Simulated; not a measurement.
Species: Si29H35(OCH3)1 nanodot, groups spread as far apart as possible (charge 0, multiplicity 1).

All values below come from PBE-D3(BJ)/def2-SVP run with an electronic-structure code. No frequencies were computed at this level.

Input:
```yaml
crystal:
  periodic: [false, false, false]
  atoms:
    - { symbol: Si, position_ang: [0.219246, 0.282003, -0.100065] }
    - { symbol: Si, position_ang: [-1.172109, -1.139695, 1.273515] }
    - { symbol: Si, position_ang: [-1.202386, 1.671871, -1.479301] }
    - { symbol: Si, position_ang: [1.628695, -1.08843, -1.518543] }
    - { symbol: Si, position_ang: [1.595408, 1.666499, 1.32978] }
    - { symbol: Si, position_ang: [-2.499881, -2.386056, -0.284923] }
    - { symbol: Si, position_ang: [-2.526128, 0.247926, -2.842875] }
    - { symbol: Si, position_ang: [-2.525032, 0.254057, 2.652491] }
    - { symbol: Si, position_ang: [-2.553303, 2.957655, -0.000438] }
    - { symbol: Si, position_ang: [0.197457, -2.396497, -2.895248] }
    - { symbol: Si, position_ang: [0.275459, -2.491942, 2.598974] }
    - { symbol: Si, position_ang: [0.243673, 3.049972, -2.774403] }
    - { symbol: Si, position_ang: [0.126568, 2.959156, 2.683249] }
    - { symbol: Si, position_ang: [2.947487, -2.454201, -0.080612] }
    - { symbol: Si, position_ang: [2.965762, 0.404429, -2.803551] }
    - { symbol: Si, position_ang: [2.939937, 0.197251, 2.634298] }
    - { symbol: Si, position_ang: [2.918506, 3.046046, -0.085721] }
    - { symbol: Si, position_ang: [-3.941227, -1.156068, -1.63926] }
    - { symbol: Si, position_ang: [-3.899143, 1.694449, 1.431831] }
    - { symbol: Si, position_ang: [-1.183729, -3.789953, -1.635557] }
    - { symbol: Si, position_ang: [-1.294285, -1.181929, -4.215981] }
    - { symbol: Si, position_ang: [-1.286023, 1.676441, 4.028482] }
    - { symbol: Si, position_ang: [-1.293454, 4.315061, 1.421281] }
    - { symbol: Si, position_ang: [1.738174, -3.83303, 1.366804] }
    - { symbol: Si, position_ang: [1.689222, -1.246745, 3.977433] }
    - { symbol: Si, position_ang: [1.644525, 1.782229, -4.147522] }
    - { symbol: Si, position_ang: [1.672112, 4.405384, -1.517425] }
    - { symbol: Si, position_ang: [4.303391, -1.183041, 1.333591] }
    - { symbol: Si, position_ang: [4.297098, 1.853456, -1.544703] }
    - { symbol: H, position_ang: [-3.321333, 1.158021, -3.691888] }
    - { symbol: H, position_ang: [-3.350868, -0.650943, 3.482027] }
    - { symbol: H, position_ang: [-3.412214, 3.806461, -0.852681] }
    - { symbol: H, position_ang: [1.082432, -3.217002, -3.747444] }
    - { symbol: H, position_ang: [-0.602633, -3.355682, 3.425715] }
    - { symbol: H, position_ang: [-0.618555, 3.910218, -3.611038] }
    - { symbol: H, position_ang: [0.98431, 3.800078, 3.544459] }
    - { symbol: H, position_ang: [3.790625, -3.299491, -0.951891] }
    - { symbol: H, position_ang: [3.836469, -0.43621, -3.652009] }
    - { symbol: H, position_ang: [3.783888, 1.043238, 3.503907] }
    - { symbol: H, position_ang: [3.744353, 3.882234, 0.810597] }
    - { symbol: H, position_ang: [-4.706814, -1.988353, -2.586048] }
    - { symbol: H, position_ang: [-5.00391, -0.4046, -0.964629] }
    - { symbol: H, position_ang: [-5.029142, 1.037965, 0.771328] }
    - { symbol: H, position_ang: [-4.578065, 2.606681, 2.371822] }
    - { symbol: H, position_ang: [-2.012135, -4.639644, -2.513471] }
    - { symbol: H, position_ang: [-0.439027, -4.807994, -0.878996] }
    - { symbol: H, position_ang: [-2.226524, -2.137328, -4.844753] }
    - { symbol: H, position_ang: [-0.680674, -0.550358, -5.386608] }
    - { symbol: H, position_ang: [-2.212771, 2.564277, 4.753191] }
    - { symbol: H, position_ang: [-0.600039, 0.991958, 5.126842] }
    - { symbol: H, position_ang: [-2.187567, 5.064888, 2.320719] }
    - { symbol: H, position_ang: [-0.586162, 5.390615, 0.723008] }
    - { symbol: H, position_ang: [1.104196, -4.992948, 0.732668] }
    - { symbol: H, position_ang: [2.672749, -4.482596, 2.305426] }
    - { symbol: H, position_ang: [0.991026, -0.581932, 5.080069] }
    - { symbol: H, position_ang: [2.584887, -2.170955, 4.695638] }
    - { symbol: H, position_ang: [0.902487, 1.023486, -5.156849] }
    - { symbol: H, position_ang: [2.492502, 2.658832, -4.972115] }
    - { symbol: H, position_ang: [1.004919, 5.523816, -0.847435] }
    - { symbol: H, position_ang: [2.599278, 5.105604, -2.425523] }
    - { symbol: H, position_ang: [5.093874, -2.071373, 2.203615] }
    - { symbol: H, position_ang: [5.346224, -0.446754, 0.616066] }
    - { symbol: H, position_ang: [5.440413, 1.206617, -0.896519] }
    - { symbol: H, position_ang: [4.963217, 2.8047, -2.45337] }
    - { symbol: O, position_ang: [-3.612726, -3.264329, 0.547431] }
    - { symbol: C, position_ang: [-3.362997, -4.332471, 1.392002] }
    - { symbol: H, position_ang: [-2.754885, -5.090686, 0.889413] }
    - { symbol: H, position_ang: [-4.31571, -4.774611, 1.685232] }
    - { symbol: H, position_ang: [-2.82932, -4.000029, 2.28719] }
basis:
  gaussian: { orbitals: def2-svp }
hamiltonian:
  xc: pbe
  dispersion: d3bj
relax:
  max_steps: 150
  f_tol: 0.02
scf:
  lower_state_search: "off"
```

Output:

```
[...]
8189 factors; their error is unknown
mean field evaluation 32: about -231969.4790 eV, gradient 6.8e-1 eV
mean field -231968.56831784 eV, -8524.6876517376 hartree, gradient 8.3e-6 eV, S^2 0.000000; 0 other end points of the search recorded, 0 dependent functions left out
reference -231968.56841863 eV, -8524.6876554417 hartree; 229, 229 occupied and 511, 511 virtual orbitals, 8189 factors
relax step   2: F+E_penalty+E_count = -231973.97800298 eV  Δ(F+E_penalty+E_count) = -8.953e-1 eV  max|allowed force component| = 8.817e-1 eV/Å  Δτ_max = 0.1944 Å  (21 SCF iters, accepted)
these checks for a lower state are left out or cut short: stability, starts, cluster_reference, orbital_swaps, neighbouring_geometries, increment
8189 factors; their error is unknown
mean field -231968.77213486 eV, -8524.6951418750 hartree, gradient 3.1e-6 eV, S^2 0.000000; 0 other end points of the search recorded, 0 dependent functions left out
reference -231968.77223580 eV, -8524.6951455845 hartree; 229, 229 occupied and 511, 511 virtual orbitals, 8189 factors
relax step   3: F+E_penalty+E_count = -231974.15361675 eV  Δ(F+E_penalty+E_count) = -1.756e-1 eV  max|allowed force component| = 4.456e-1 eV/Å  Δτ_max = 0.0849 Å  (21 SCF iters, accepted)
these checks for a lower state are left out or cut short: stability, starts, cluster_reference, orbital_swaps, neighbouring_geometries, increment
8189 factors; their error is unknown
mean field -231968.79057524 eV, -8524.6958195466 hartree, gradient 2.0e-6 eV, S^2 0.000000; 0 other end points of the search recorded, 0 dependent functions left out
reference -231968.79067598 eV, -8524.6958232486 hartree; 229, 229 occupied and 511, 511 virtual orbitals, 8189 factors
relax step   4: F+E_penalty+E_count = -231974.18480920 eV  Δ(F+E_penalty+E_count) = -3.119e-2 eV  max|allowed force component| = 9.921e-2 eV/Å  Δτ_max = 0.2000 Å  (21 SCF iters, accepted)
these checks for a lower state are left out or cut short: stability, starts, cluster_reference, orbital_swaps, neighbouring_geometries, increment
8189 factors; their error is unknown
mean field -231968.79180235 eV, -8524.6958646419 hartree, gradient 2.8e-6 eV, S^2 0.000000; 0 other end points of the search recorded, 0 dependent functions left out
reference -231968.79190310 eV, -8524.6958683445 hartree; 229, 229 occupied and 511, 511 virtual orbitals, 8189 factors
relax step   5: F+E_penalty+E_count = -231974.19084429 eV  Δ(F+E_penalty+E_count) = -6.035e-3 eV  max|allowed force component| = 9.168e-2 eV/Å  Δτ_max = 0.0506 Å  (21 SCF iters, accepted)
these checks for a lower state are left out or cut short: stability, starts, cluster_reference, orbital_swaps, neighbouring_geometries, increment
8189 factors; their error is unknown
mean field evaluation 64: about -231968.7938 eV, gradient 2.6e-6 eV
mean field -231968.79375792 eV, -8524.6959365080 hartree, gradient 2.8e-6 eV, S^2 0.000000; 0 other end points of the search recorded, 0 dependent functions left out
reference -231968.79385866 eV, -8524.6959402101 hartree; 229, 229 occupied and 511, 511 virtual orbitals, 8189 factors
relax step   6: F+E_penalty+E_count = -231974.19261309 eV  Δ(F+E_penalty+E_count) = -1.769e-3 eV  max|allowed force component| = 1.435e-2 eV/Å  Δτ_max = 0.0331 Å  (21 SCF iters, accepted)
these checks for a lower state are left out or cut short: stability, starts, cluster_reference, orbital_swaps, neighbouring_geometries, increment
8189 factors; their error is unknown
mean field -231968.79333925 eV, -8524.6959211219 hartree, gradient 3.1e-6 eV, S^2 0.000000; 0 other end points of the search recorded, 0 dependent functions left out
reference -231968.79343991 eV, -8524.6959248213 hartree; 229, 229 occupied and 511, 511 virtual orbitals, 8189 factors
relax step   7: F+E_penalty+E_count = -231974.19367798 eV  Δ(F+E_penalty+E_count) = -1.065e-3 eV  max|allowed force component| = 4.205e-2 eV/Å  Δτ_max = 0.0606 Å  (20 SCF iters, accepted)
these checks for a lower state are left out or cut short: stability, starts, cluster_reference, orbital_swaps, neighbouring_geometries, increment
8189 factors; their error is unknown
mean field -231968.79296617 eV, -8524.6959074118 hartree, gradient 3.1e-6 eV, S^2 0.000000; 0 other end points of the search recorded, 0 dependent functions left out
reference -231968.79306684 eV, -8524.6959111110 hartree; 229, 229 occupied and 511, 511 virtual orbitals, 8189 factors
relax step   8: F+E_penalty+E_count = -231974.19371688 eV  Δ(F+E_penalty+E_count) = -3.890e-5 eV  max|allowed force component| = 2.989e-2 eV/Å  Δτ_max = 0.0283 Å  (22 SCF iters, accepted)
these checks for a lower state are left out or cut short: stability, starts, cluster_reference, orbital_swaps, neighbouring_geometries, increment
8189 factors; their error is unknown
mean field -231968.79308876 eV, -8524.6959119169 hartree, gradient 2.3e-6 eV, S^2 0.000000; 0 other end points of the search recorded, 0 dependent functions left out
reference -231968.79318942 eV, -8524.6959156159 hartree; 229, 229 occupied and 511, 511 virtual orbitals, 8189 factors
relax step   9: F+E_penalty+E_count = -231974.19400348 eV  Δ(F+E_penalty+E_count) = -2.866e-4 eV  max|allowed force component| = 1.702e-2 eV/Å  Δτ_max = 0.0081 Å  (15 SCF iters, accepted)
these checks for a lower state are left out or cut short: stability, starts, cluster_reference, orbital_swaps, neighbouring_geometries, increment
8189 factors; their error is unknown
mean field -231968.79440156 eV, -8524.6959601614 hartree, gradient 3.1e-6 eV, S^2 0.000000; 0 other end points of the search recorded, 0 dependent functions left out
reference -231968.79450221 eV, -8524.6959638600 hartree; 229, 229 occupied and 511, 511 virtual orbitals, 8189 factors
relax step  10: F+E_penalty+E_count = -231974.19412553 eV  Δ(F+E_penalty+E_count) = -1.221e-4 eV  max|allowed force component| = 1.348e-2 eV/Å  Δτ_max = 0.0237 Å  (22 SCF iters, accepted)
these checks for a lower state are left out or cut short: stability, starts, cluster_reference, orbital_swaps, neighbouring_geometries, increment
8189 factors; their error is unknown
mean field evaluation 96: about -231968.7938 eV, gradient 4.1e-4 eV
mean field -231968.79377661 eV, -8524.6959371947 hartree, gradient 3.1e-6 eV, S^2 0.000000; 0 other end points of the search recorded, 0 dependent functions left out
reference -231968.79387725 eV, -8524.6959408931 hartree; 229, 229 occupied and 511, 511 virtual orbitals, 8189 factors
relax step  11: F+E_penalty+E_count = -231974.19434593 eV  Δ(F+E_penalty+E_count) = -2.204e-4 eV  max|allowed force component| = 9.268e-3 eV/Å  Δτ_max = 0.0279 Å  (22 SCF iters, accepted)
Total energy: -231974.19444657 eV, -8524.8944081551 hartree
Atom 0 at     0.199510     0.268986    -0.113622 Å, force     0.001109     0.000279     0.000619 eV/Å
Atom 1 at    -1.163339    -1.125631     1.208362 Å, force     0.002948     0.000067    -0.000650 eV/Å
Atom 2 at    -1.154468     1.649419    -1.453705 Å, force     0.001206    -0.002267    -0.000077 eV/Å
Atom 3 at     1.572697    -1.055682    -1.488762 Å, force    -0.002318     0.000809     0.000560 eV/Å
Atom 4 at     1.544033     1.617003     1.269542 Å, force    -0.000594     0.000188     0.000688 eV/Å
Atom 5 at    -2.566254    -2.420474    -0.200062 Å, force    -0.008398    -0.000737     0.005480 eV/Å
Atom 6 at    -2.467587     0.318092    -2.889354 Å, force    -0.003365     0.001447    -0.001353 eV/Å
Atom 7 at    -2.525322     0.189358     2.612688 Å, force     0.001673    -0.001637    -0.001843 eV/Å
Atom 8 at    -2.557620     2.944394    -0.067914 Å, force    -0.000219    -0.001469    -0.001692 eV/Å
Atom 9 at     0.223713    -2.421237    -2.858376 Å, force     0.004522     0.000236    -0.000640 eV/Å
Atom 10 at     0.229674    -2.485870     2.547383 Å, force     0.001001    -0.001894    -0.000115 eV/Å
Atom 11 at     0.197919     3.070023    -2.763562 Å, force    -0.002856     0.001365     0.001869 eV/Å
Atom 12 at     0.162497     2.938439     2.652039 Å, force     0.001492    -0.000331    -0.001872 eV/Å
Atom 13 at     2.953764    -2.422926    -0.152083 Å, force     0.001147     0.000623    -0.002500 eV/Å
Atom 14 at     2.913539     0.347366    -2.830841 Å, force    -0.000300    -0.003106    -0.000698 eV/Å
Atom 15 at     2.926565     0.252531     2.606740 Å, force    -0.001108     0.002034    -0.000004 eV/Å
Atom 16 at     2.907115     3.012951    -0.056524 Å, force     0.001509     0.000773    -0.000787 eV/Å
Atom 17 at    -3.873670    -1.141195    -1.683502 Å, force     0.001884    -0.003272    -0.000814 eV/Å
Atom 18 at    -3.903629     1.656733     1.383116 Å, force    -0.000815    -0.001443     0.003038 eV/Å
Atom 19 at    -1.268959    -3.786424    -1.636769 Å, force    -0.004306    -0.000667     0.003002 eV/Å
Atom 20 at    -1.204899    -1.149502    -4.238267 Å, force    -0.002188     0.002700     0.003661 eV/Å
Atom 21 at    -1.290879     1.650569     3.994226 Å, force    -0.000542     0.000482     0.001851 eV/Å
Atom 22 at    -1.320037     4.298083     1.417355 Å, force    -0.003590     0.000773     0.000904 eV/Å
Atom 23 at     1.705903    -3.821651     1.281423 Å, force     0.001384     0.002319    -0.000711 eV/Å
Atom 24 at     1.685080    -1.248937     3.934071 Å, force     0.002036    -0.001712     0.000026 eV/Å
Atom 25 at     1.663973     1.850909    -4.153752 Å, force     0.000864     0.003555     0.003066 eV/Å
Atom 26 at     1.660030     4.412138    -1.488373 Å, force     0.000813    -0.001156    -0.000589 eV/Å
Atom 27 at     4.301522    -1.188701     1.341046 Å, force    -0.000575    -0.001271     0.002569 eV/Å
Atom 28 at     4.269388     1.792242    -1.548114 Å, force    -0.000820     0.001785    -0.001168 eV/Å
Atom 29 at    -3.308248     1.221353    -3.762430 Å, force     0.001902     0.001174    -0.000681 eV/Å
Atom 30 at    -3.376102    -0.724741     3.464429 Å, force     0.000031     0.000509     0.000755 eV/Å
Atom 31 at    -3.433331     3.815201    -0.939904 Å, force     0.000364     0.000041     0.000206 eV/Å
Atom 32 at     1.118019    -3.287528    -3.715955 Å, force    -0.000116    -0.001669     0.000982 eV/Å
Atom 33 at    -0.624134    -3.374618     3.423360 Å, force    -0.002447     0.001898    -0.001668 eV/Å
Atom 34 at    -0.698132     3.944532    -3.610590 Å, force    -0.000720    -0.000494    -0.000222 eV/Å
Atom 35 at     1.036721     3.804915     3.529832 Å, force     0.000401    -0.000979    -0.000163 eV/Å
Atom 36 at     3.826794    -3.264338    -1.054887 Å, force    -0.000438     0.000713    -0.001196 eV/Å
Atom 37 at     3.784253    -0.511410    -3.719478 Å, force     0.000069    -0.000760     0.000855 eV/Å
Atom 38 at     3.781666     1.135621     3.486514 Å, force    -0.000467     0.000666    -0.000062 eV/Å
Atom 39 at     3.774264     3.851553     0.854635 Å, force    -0.001022    -0.001672     0.002465 eV/Å
Atom 40 at    -4.485125    -2.109377    -2.668354 Å, force     0.000524     0.002743    -0.000653 eV/Å
Atom 41 at    -4.988686    -0.418550    -0.980948 Å, force     0.000764     0.000620    -0.000147 eV/Å
Atom 42 at    -5.012120     0.939383     0.664131 Å, force     0.000096    -0.000107    -0.000426 eV/Å
Atom 43 at    -4.532528     2.616952     2.365763 Å, force     0.000579     0.000146    -0.000659 eV/Å
Atom 44 at    -2.210390    -4.416234    -2.637257 Å, force     0.001491    -0.000129    -0.000444 eV/Å
Atom 45 at    -0.555816    -4.902023    -0.921286 Å, force     0.001556    -0.000246    -0.000663 eV/Å
Atom 46 at    -2.179881    -2.103763    -4.887090 Å, force    -0.001385    -0.001732     0.000488 eV/Å
Atom 47 at    -0.457950    -0.436922    -5.331213 Å, force     0.002427    -0.000275    -0.002571 eV/Å
Atom 48 at    -2.271518     2.607652     4.631276 Å, force     0.000553    -0.001264    -0.000995 eV/Å
Atom 49 at    -0.567609     0.930487     5.098854 Å, force     0.000285     0.000783    -0.000097 eV/Å
Atom 50 at    -2.297037     4.900566     2.399893 Å, force     0.000462    -0.000111    -0.000927 eV/Å
Atom 51 at    -0.617622     5.426654     0.714021 Å, force     0.000489    -0.000327     0.000159 eV/Å
Atom 52 at     0.998710    -4.922347     0.539432 Å, force     0.000015    -0.001448    -0.000624 eV/Å
Atom 53 at     2.675382    -4.462118     2.247056 Å, force    -0.000344     0.000473     0.001326 eV/Å
Atom 54 at     0.958326    -0.565085     5.059085 Å, force    -0.000209    -0.000210    -0.000491 eV/Å
Atom 55 at     2.660524    -2.230318     4.541427 Å, force    -0.001582    -0.000336    -0.000578 eV/Å
Atom 56 at     0.947064     1.171997    -5.287663 Å, force    -0.001427    -0.002004    -0.001826 eV/Å
Atom 57 at     2.644290     2.834819    -4.748277 Å, force     0.001376     0.000721    -0.001594 eV/Å
Atom 58 at     0.947058     5.509087    -0.747015 Å, force    -0.000790     0.000206    -0.000703 eV/Å
Atom 59 at     2.630147     5.055800    -2.451293 Å, force     0.000837    -0.001071     0.001879 eV/Å
Atom 60 at     4.919196    -2.174642     2.305166 Å, force     0.000161     0.000299    -0.000632 eV/Å
Atom 61 at     5.419411    -0.463061     0.644751 Å, force     0.000244     0.000207    -0.000749 eV/Å
Atom 62 at     5.384085     1.067092    -0.846048 Å, force     0.000396    -0.000622    -0.000424 eV/Å
Atom 63 at     4.891437     2.784900    -2.502334 Å, force    -0.000680     0.000091     0.000455 eV/Å
Atom 64 at    -3.684320    -3.313822     0.711120 Å, force     0.006475    -0.002495     0.001935 eV/Å
Atom 65 at    -3.299706    -4.280235     1.673427 Å, force    -0.000456     0.003410    -0.000653 eV/Å
Atom 66 at    -2.545977    -4.999883     1.275675 Å, force    -0.005714     0.004817     0.007708 eV/Å
Atom 67 at    -4.200954    -4.853635     1.973196 Å, force     0.009268     0.003700    -0.002892 eV/Å
Atom 68 at    -2.870624    -3.805223     2.585269 Å, force    -0.004561    -0.003738    -0.008294 eV/Å
Dipole moment:     0.038481    -0.127345     0.095918 e Å
Checks for a lower state left out: stability, starts, cluster_reference, orbital_swaps, neighbouring_geometries, increment
```

Cost: around 60 core-minutes (rough).
